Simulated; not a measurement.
Species: Ac XLI. Configuration: [Kr] 4d10 4f3 (the NIST ground configuration).

Calculated with a radial shooting solver on a logarithmic mesh with Libxc functionals: scalar-relativistic Kohn-Sham, LB94 model potential, spin-polarised, spherical densities, finite nucleus; open shells are filled with parallel spins first (spin-orbit coupling, left out, can overturn this in heavy ions); Fermi nuclear charge, rms radius 5.6697 fm.

Energy parts (eV):
| part | energy |
|---|---|
| kinetic | 786098.99 |
| electron-nucleus | -1614710.29 |
| Hartree | 165456.04 |
(The LB94 potential has no energy functional, so no total or exchange-correlation energy is given.)

Orbitals (lengths in bohr, moments of r in powers of bohr; <r^-3> diverges for s and p1/2):
[
 {"orbital": "1s up", "occ.": "1", "eigenvalue (eV)": "-108983.5", "<r^4>": "2.320e-07", "<r^2>": "0.0002865", "<r^-3>": "-"},
 {"orbital": "1s down", "occ.": "1", "eigenvalue (eV)": "-108983.5", "<r^4>": "2.320e-07", "<r^2>": "0.0002865", "<r^-3>": "-"},
 {"orbital": "2s up", "occ.": "1", "eigenvalue (eV)": "-21495.61", "<r^4>": "0.00003225", "<r^2>": "0.004297", "<r^-3>": "-"},
 {"orbital": "2s down", "occ.": "1", "eigenvalue (eV)": "-21495.77", "<r^4>": "0.00003225", "<r^2>": "0.004297", "<r^-3>": "-"},
 {"orbital": "2p up", "occ.": "3", "eigenvalue (eV)": "-18332.54", "<r^4>": "0.00002842", "<r^2>": "0.003777", "<r^-3>": "41550"},
 {"orbital": "2p down", "occ.": "3", "eigenvalue (eV)": "-18332.68", "<r^4>": "0.00002842", "<r^2>": "0.003777", "<r^-3>": "41550"},
 {"orbital": "3s up", "occ.": "1", "eigenvalue (eV)": "-6600.362", "<r^4>": "0.001115", "<r^2>": "0.02728", "<r^-3>": "-"},
 {"orbital": "3s down", "occ.": "1", "eigenvalue (eV)": "-6599.923", "<r^4>": "0.001113", "<r^2>": "0.02725", "<r^-3>": "-"},
 {"orbital": "3p up", "occ.": "3", "eigenvalue (eV)": "-5711.676", "<r^4>": "0.001285", "<r^2>": "0.02876", "<r^-3>": "10060"},
 {"orbital": "3p down", "occ.": "3", "eigenvalue (eV)": "-5710.972", "<r^4>": "0.001282", "<r^2>": "0.02873", "<r^-3>": "10070"},
 {"orbital": "3d up", "occ.": "5", "eigenvalue (eV)": "-4904.886", "<r^4>": "0.0009779", "<r^2>": "0.02382", "<r^-3>": "1150"},
 {"orbital": "3d down", "occ.": "5", "eigenvalue (eV)": "-4904.514", "<r^4>": "0.0009749", "<r^2>": "0.02379", "<r^-3>": "1151"},
 {"orbital": "4s up", "occ.": "1", "eigenvalue (eV)": "-2734.285", "<r^4>": "0.01915", "<r^2>": "0.1168", "<r^-3>": "-"},
 {"orbital": "4s down", "occ.": "1", "eigenvalue (eV)": "-2727.874", "<r^4>": "0.01920", "<r^2>": "0.1170", "<r^-3>": "-"},
 {"orbital": "4p up", "occ.": "3", "eigenvalue (eV)": "-2424.646", "<r^4>": "0.02426", "<r^2>": "0.1307", "<r^-3>": "2987"},
 {"orbital": "4p down", "occ.": "3", "eigenvalue (eV)": "-2418.624", "<r^4>": "0.02435", "<r^2>": "0.1309", "<r^-3>": "2979"},
 {"orbital": "4d up", "occ.": "5", "eigenvalue (eV)": "-2111.072", "<r^4>": "0.02662", "<r^2>": "0.1343", "<r^-3>": "328.6"},
 {"orbital": "4d down", "occ.": "5", "eigenvalue (eV)": "-2105.160", "<r^4>": "0.02674", "<r^2>": "0.1346", "<r^-3>": "327.7"},
 {"orbital": "4f up", "occ.": "3", "eigenvalue (eV)": "-1802.118", "<r^4>": "0.02179", "<r^2>": "0.1168", "<r^-3>": "80.15"},
 {"orbital": "4f down", "occ.": "0", "eigenvalue (eV)": "-1796.458", "<r^4>": "0.02188", "<r^2>": "0.1169", "<r^-3>": "80.29"}
]

The highest occupied level is 4f up at -1802.1 eV. Summed over all electrons, <r^2> = 3.211 bohr^2, which gives a Langevin (diamagnetic) susceptibility term of -2.54 x 10^-6 cm^3/mol. For comparison, the ionisation energy in NIST's Atomic Spectra Database is 1820 eV (theoretical). In exact Kohn-Sham theory the highest level is minus the ionisation energy, but local and semilocal functionals leave it too shallow, through self-interaction and a potential that decays too fast; potentials with the right tail come closer. The electron density at the nucleus is 5.31e+06 e/bohr^3 (large components only). Spin moment in Bohr magnetons: 3.

Run time: the run behind this took 0.21 s of wall time on one thread (processor not recorded).
